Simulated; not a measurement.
Isoelectronic series with 85 electrons, all held in the configuration [Hg] 6p5, which need not be the ground one along the series. Calculated with a radial shooting solver on a logarithmic mesh with Libxc functionals: Dirac Kohn-Sham, PBEsol, spin-unpolarised, spherical densities, finite nucleus; open shells fill j = l - 1/2 first; Fermi nuclear charge, rms radius of each element as measured or else 0.836 A^(1/3) + 0.57 fm. Total energies (hartree) and mean radii <r> (bohr):

| ion | E (hartree) | 6p3/2 | 6p1/2 | 6s1/2 | 5d5/2 |
|---|---|---|---|---|---|
| At | -22913.6025 | 2.760 | 2.378 | 1.960 | 1.141 |
| Rn+ | -23605.5087 | 2.437 | 2.151 | 1.842 | 1.092 |
| Fr2+ | -24311.2680 | 2.220 | 1.982 | 1.739 | 1.048 |
| Ra3+ | -25030.6278 | 2.056 | 1.849 | 1.650 | 1.008 |
| Ac4+ | -25764.0743 | 1.925 | 1.738 | 1.571 | 0.9717 |
| Th5+ | -26510.9691 | 1.816 | 1.645 | 1.501 | 0.9384 |
| Pa6+ | -27272.8189 | 1.723 | 1.563 | 1.438 | 0.9078 |
| U7+ | -28048.0862 | 1.642 | 1.491 | 1.381 | 0.8795 |
| Np8+ | -28839.2020 | 1.571 | 1.427 | 1.330 | 0.8532 |
| Pu9+ | -29643.8829 | 1.507 | 1.370 | 1.282 | 0.8287 |
| Am10+ | -30464.3761 | 1.450 | 1.317 | 1.238 | 0.8058 |
| Cm11+ | -31300.8959 | 1.397 | 1.269 | 1.198 | 0.7843 |
| Bk12+ | -32152.5484 | 1.350 | 1.225 | 1.160 | 0.7640 |
| Cf13+ | -33019.9318 | 1.306 | 1.184 | 1.124 | 0.7450 |
| Es14+ | -33903.7118 | 1.265 | 1.146 | 1.091 | 0.7270 |
| Fm15+ | -34803.7896 | 1.227 | 1.111 | 1.060 | 0.7099 |
| Md16+ | -35721.0052 | 1.192 | 1.078 | 1.031 | 0.6937 |
| No17+ | -36655.4715 | 1.159 | 1.046 | 1.003 | 0.6783 |
| Lr18+ | -37607.0389 | 1.128 | 1.017 | 0.9768 | 0.6637 |
| Db20+ | -39565.5759 | 1.072 | 0.9629 | 0.9281 | 0.6364 |
| Sg21+ | -40572.9254 | 1.046 | 0.9379 | 0.9055 | 0.6236 |
| Bh22+ | -41599.6067 | 1.021 | 0.9141 | 0.8838 | 0.6114 |
| Hs23+ | -42646.3906 | 0.9978 | 0.8914 | 0.8632 | 0.5997 |

Estimate the row of Rf19+.

Answer. E (hartree) -38577.0935; 6p3/2 1.099; 6p1/2 0.9892; 6s1/2 0.9519; 5d5/2 0.6497.

Time and hardware: 24 timed runs behind this needed 0.13 to 0.19 s of wall time each (median 0.14 s), on one thread (processor not recorded).
